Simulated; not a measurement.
Input (SVWN5/def2-TZVP):

Input:
```yaml
crystal:
  periodic: [false, false, false]
  atoms:
    - {symbol: W, position_ang: [-0.00000000, -0.00000000, -0.02254460]}
    - {symbol: H, position_ang: [0.00000000, 0.00000000, 1.66830005]}
basis:
  gaussian:
    orbitals: def2-TZVP
hamiltonian:
  xc: {name: SVWN5}
magnetization: {spin_polarized: true, initial_magnetization: 3}
relax: {f_tol: 0.003, max_steps: 100}
```

End of the output:

```
368 factors; their error is unknown
mean field: 0.11 GiB planned
mean field -1832.93959802 eV, -67.3592878162 hartree, gradient 4.2e-6 eV, S^2 4.261931; 0 other end points of the search recorded, 0 dependent functions left out
the calculation of the forces begins
reference -1832.93962831 eV, -67.3592889294 hartree; 9, 6 occupied and 37, 40 virtual orbitals, 368 factors
relax step   2: F+E_penalty+E_count = -1832.93959802 eV  Δ(F+E_penalty+E_count) = -5.138e-4 eV  max|allowed force component| = 6.350e-2 eV/Å  Δτ_max = 0.0069 Å  (44 SCF iters, accepted)
these checks for a lower state are left out or cut short: starts, cluster_reference, orbital_swaps, neighbouring_geometries, increment
integrals: 0.01 GiB planned
368 factors; their error is unknown
mean field: 0.11 GiB planned
mean field -1832.93973544 eV, -67.3592928661 hartree, gradient 7.2e-6 eV, S^2 4.263935; 0 other end points of the search recorded, 0 dependent functions left out
the calculation of the forces begins
reference -1832.93976572 eV, -67.3592939790 hartree; 9, 6 occupied and 37, 40 virtual orbitals, 368 factors
relax step   3: F+E_penalty+E_count = -1832.93973544 eV  Δ(F+E_penalty+E_count) = -1.374e-4 eV  max|allowed force component| = 7.306e-4 eV/Å  Δτ_max = 0.0021 Å  (46 SCF iters, accepted)
integrals: 0.01 GiB planned
368 factors; their error is unknown
mean field: 0.11 GiB planned
mean field evaluation 256: about -1829.5306 eV, gradient 2.4e1 eV
mean field evaluation 288: about -1832.8635 eV, gradient 3.1e-6 eV
mean field evaluation 320: about -1832.8519 eV, gradient 9.9e-1 eV
mean field evaluation 352: about -1830.1548 eV, gradient 9.4e0 eV
mean field evaluation 384: about -1831.7678 eV, gradient 2.4e-1 eV
mean field evaluation 416: about -1832.9387 eV, gradient 1.2e-1 eV
mean field -1832.93973544 eV, -67.3592928661 hartree, gradient 7.2e-6 eV, S^2 4.263935; 15 other end points of the search recorded, 0 dependent functions left out
the calculation of the forces begins
reference -1832.93976572 eV, -67.3592939790 hartree; 9, 6 occupied and 37, 40 virtual orbitals, 368 factors
Total energy: -1832.93976572 eV, -67.3592939790 hartree
Atom 0 at     0.000000     0.000000    -0.017747 Å, force     0.000000     0.000000    -0.000731 eV/Å
Atom 1 at    -0.000000    -0.000000     1.663502 Å, force    -0.000000    -0.000000     0.000731 eV/Å
Dipole moment:     0.000000     0.000000    -0.266401 e Å
```

The spin state was set by rule; other spins were not relaxed.

The determinant is spin-contaminated: <S^2> is 4.26 against 3.75 for a pure state.
